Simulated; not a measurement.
Gas-phase electronic energies from the program, PBE0-D4/def2-TZVP geometries. CBS: MP2 limit from def2 TZ/QZ plus the TZ coupled-cluster correction, frozen cores. Functionals use def2-TZVPP. B3LYP here is the variant with VWN-RPA as its local correlation; programs differ in this. HSE06 is defined as in plane-wave codes. Each species was taken in one conformer, which may not be the lowest.

`N[SiH2]O[SiH3]` + `C[SiH](N)Cl` → `N[SiH2][SiH](N)Cl` + `CO[SiH3]`  (redistribution)

**Question.** Is it downhill or uphill in electronic energy at CCSD(T)/CBS, and by how much? (Best estimate.)

**Answer.** The calculation gave: Uphill: ΔE = +241.7 kJ/mol.

**Question.** What do these levels give: PBE-D4, revPBE-D4, BLYP-D4, B3LYP-D4, ωB97M-V, PBE-QIDH, r2SCANh, HSE06, RPA@PBE/def2-TZVPP, HF/def2-SVP, CCSD(T)/def2-SVP, CCSD/def2-TZVPP? (An estimate is asked.)

**Answer.** The program gave: PBE-D4 210.0, revPBE-D4 207.6, BLYP-D4 220.6, B3LYP-D4 230.2, ωB97M-V 242.1, PBE-QIDH 240.0, r2SCANh 239.0, HSE06 223.9, RPA@PBE/def2-TZVPP 229.1, HF/def2-SVP 232.9, CCSD(T)/def2-SVP 215.3, CCSD/def2-TZVPP 242.6 kJ/mol.

Largest T1 diagnostic among the species: 0.011.

At CCSD(T), def2-SVP lies −26.4 kJ/mol from the extrapolated value and def2-TZVPP −2.2 kJ/mol. From r2SCAN to r2SCAN0 (25 % exact exchange), in def2-TZVPP and without D4, ΔE moves by +5.3 kJ/mol.

Wall times of runs on species here (9 to 12 atoms): revPBE-D4/def2-TZVPP single point (4 runs), 1.4 to 2.1 s each on 2 to 4 threads; PBE0-D4/def2-TZVP vibrational analysis (4 runs), 80 s to 2.7 min each on 2 to 4 threads, plus one NVIDIA H100 GPU for one of the runs. They ran on AMD EPYC 7R13 or Arm Neoverse V2 (where recorded). Some hosts and some GPUs were shared with other jobs. The program was a development build.
